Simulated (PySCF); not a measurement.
Compound: C2H10GeO2Si.
SMILES with atom numbers: `[CH3:1][O:2][SiH2:3][CH2:4][O:5][GeH3:6]` (hydrogens: H7, H8, H9 on C1; H10, H11 on Si3; H12, H13 on C4; H14, H15, H16 on Ge6)

Level of theory: PBE0-D3(BJ)/def2-SVP geometry optimisation, gas phase in PySCF.

List the bond lengths, angles and torsions at this level.

| bond | length (Å) |
| --- | --- |
| C1–O2 | 1.398 |
| O2–Si3 | 1.668 |
| Si3–C4 | 1.895 |
| C4–O5 | 1.417 |
| O5–Ge6 | 1.785 |
| C1–H7, C1–H8, C1–H9 | 1.105 |
| Si3–H10 | 1.486 |
| Si3–H11 | 1.500 |
| C4–H12, C4–H13 | 1.107 |
| Ge6–H14 | 1.532 |
| Ge6–H15, Ge6–H16 | 1.543 |

Bonds in one row agree within 0.01 Å and their mean is given. A selection of angles:
| angle | degrees |
| --- | --- |
| O2–C1–H7 | 109.0 |
| O2–C1–H8 | 112.1 |
| H7–C1–H8 | 107.6 |
| C1–O2–Si3 | 124.3 |
| O2–Si3–C4 | 113.3 |
| O2–Si3–H10 | 106.2 |
| O2–Si3–H11 | 110.2 |
| C4–Si3–H10 | 109.7 |
| C4–Si3–H11 | 107.0 |
| H10–Si3–H11 | 110.5 |
| Si3–C4–O5 | 105.8 |
| Si3–C4–H12 | 111.5 |
| O5–C4–H12 | 113.3 |
| O5–C4–H13 | 109.5 |
| H12–C4–H13 | 105.7 |
| C4–O5–Ge6 | 120.2 |
| O5–Ge6–H14 | 104.7 |
| O5–Ge6–H15 | 109.2 |
| O5–Ge6–H16 | 108.5 |
| H14–Ge6–H15 | 112.2 |
| H15–Ge6–H16 | 109.7 |

Dihedral angles: C1–O2–Si3–C4 68° (synclinal); O2–Si3–C4–O5 -179° (antiperiplanar); Si3–C4–O5–Ge6 111° (anticlinal). The mirror-image conformer, all signs reversed, is as good.

Ge6 (germanium bonded to O and 3 H) is distorted tetrahedral (angles from 104.7° to 112.4°). O2 (silyl ether oxygen) is bent (angle 124.3°). Si3 (oxygen-bound silicon) is distorted tetrahedral (angles from 106.2° to 113.3°).

Point group: C1 (no symmetry element, even within 0.4 Å). Stationary, but not proved a minimum. The numbers are those of one conformer.

On an Arm Neoverse N1 with one thread, shared host with 64 logical CPUs at a one-minute load of 60, this took 4.4 min of wall time and 0.72 GiB of memory at its peak. That covers the optimisation of the geometry.
